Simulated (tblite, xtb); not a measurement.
C₄F₅, charge +1, singlet, geometry from GFN2-xTB (a state made from the parent by changing its charge). Base run: xtb with GFN1-xTB.

xtb was given this input:
```
$ xtb mol.xyz --gfn 1 --chrg 1 --json

# file mol.xyz
9

F      2.74319844     0.80424423     0.24597175
C      1.89924300    -0.14719018     0.45865476
F      2.36405156    -1.08724520     1.20896925
C      0.64006218    -0.09860538     0.05832470
C     -0.52668321    -0.19666362    -0.59364375
F     -0.63406909    -0.77543006    -1.77271807
C     -1.74391453     0.32039394    -0.05729816
F     -2.85123199     0.23536623    -0.66027478
F     -1.80108722     0.90444162     1.06736016
```

Programs used: tblite, xtb; a row that names a program was run with it.

Each row names what was changed in the base input (with any setting that the change needs).

| change | ΔE vs base (mEh) | HOMO-LUMO gap (eV) | G_solv (kcal/mol) | SCF cycles |
|---|---|---|---|---|
| base | 0.000 | 1.54 | - | 11 |
| etemp = 1000 | -0.002 | 1.54 | - | 11 |
| acc = 0.0001 | 0.000 | 1.54 | - | 15 |
| alpb = acetone | (withheld) | (withheld) | (withheld) | 11 |
| acc = 30 | 0.000 | 1.54 | - | 9 |
| gbsa = water | (withheld) | (withheld) | (withheld) | 11 |
| file = coord | 0.000 | 1.54 | - | 11 |
| etemp = 5000 | -9.205 | 1.82 | - | 11 |
| etemp = 3000 | (withheld) | (withheld) | - | 11 |
| program = tblite; method = gfn1; option = (--guess, eeq) | 0.000 | - | - | - |
| program = tblite; method = gfn1; option = --grad | 0.000 | - | - | - |

### Question
What belongs in the gaps?

### Answer

- alpb = acetone, ΔE vs base (mEh): -73.489
- alpb = acetone, HOMO-LUMO gap (eV): 1.60
- alpb = acetone, G_solv (kcal/mol): -46.32
- gbsa = water, ΔE vs base (mEh): -87.627
- gbsa = water, HOMO-LUMO gap (eV): 1.67
- gbsa = water, G_solv (kcal/mol): -56.03
- etemp = 3000, ΔE vs base (mEh): -1.762
- etemp = 3000, HOMO-LUMO gap (eV): 1.64

ALPB and GBSA are two models with their own fitted parameters for each solvent, which aren't always the measured dielectric constant.
